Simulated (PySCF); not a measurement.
**²⁹Si chemical shifts**

- shieldings: GIAO PBE0/pcSseg-1
- structure optimised with GFN2-xTB
- code: PySCF
- no solvent, one computed conformer, non-relativistic Hamiltonian, one averaged value for each set of equivalent atoms

Shieldings were converted by a linear fit to measured shifts: ²⁹Si (scatter 8.9 ppm rms, 25.8 ppm with the 6 outliers that the fit left out vs TMS, solution or neat liquid). Occasional misses reach two or three times the rms, and more in compound classes unlike the fitted ones.

Problem. Give the ²⁹Si shifts of `C=N[SiH2][SiH2]c1ccccc1`, `F[SiH](F)[Si@@H]1C[C@H]1C(Cl)Cl`.

Solution. 
| compound | environment | δ (ppm) |
| --- | --- | --- |
| [CH2:1]=[N:2][SiH2:3][SiH2:4][c:5]1[cH:6][cH:7][cH:8][cH:9][cH:10]1 | Si3: silicon bonded to N, Si, 2 H | -50.8 |
| [CH2:1]=[N:2][SiH2:3][SiH2:4][c:5]1[cH:6][cH:7][cH:8][cH:9][cH:10]1 | Si4: silicon bonded to C, Si, 2 H | -61.8 |
| [F:1][SiH:2]([F:3])[Si@@H:4]1[CH2:5][C@H:6]1[CH:7]([Cl:8])[Cl:9] | Si2: silicon bonded to 2 F, Si, H | 4.7 |
| [F:1][SiH:2]([F:3])[Si@@H:4]1[CH2:5][C@H:6]1[CH:7]([Cl:8])[Cl:9] | Si4: silicon bonded to 2 C, Si, H, in a 3-membered ring | -133.0 |

Problem. Match the shifts -20.9, -38.0, -50.9, -80.5 ppm to `C/C(C(=O)F)=C(\[SiH3])C(C)C`, `F/C=C\O[SiH2]CC1CCC1`, `C=C(C)/C=C(\C)O[SiH2]CF`, `C[C@H](CF)OC(C)(C)[SiH3]`.

Solution. -20.9: F/C=C\O[SiH2]CC1CCC1 (silicon bonded to C, O, 2 H); -38.0: C=C(C)/C=C(\C)O[SiH2]CF (silicon bonded to C, O, 2 H); -50.9: C[C@H](CF)OC(C)(C)[SiH3] (silicon bonded to C, 3 H); -80.5: C/C(C(=O)F)=C(\[SiH3])C(C)C (silicon bonded to C, 3 H).

Time and hardware: 6 timed runs behind this (PBE0/pcSseg-1 NMR shielding; inputs of 15 to 24 atoms) took 46 to 94 s of wall time each (median 62 s), on one thread of various Arm Neoverse and Intel Xeon processors. The hosts were shared with other jobs.
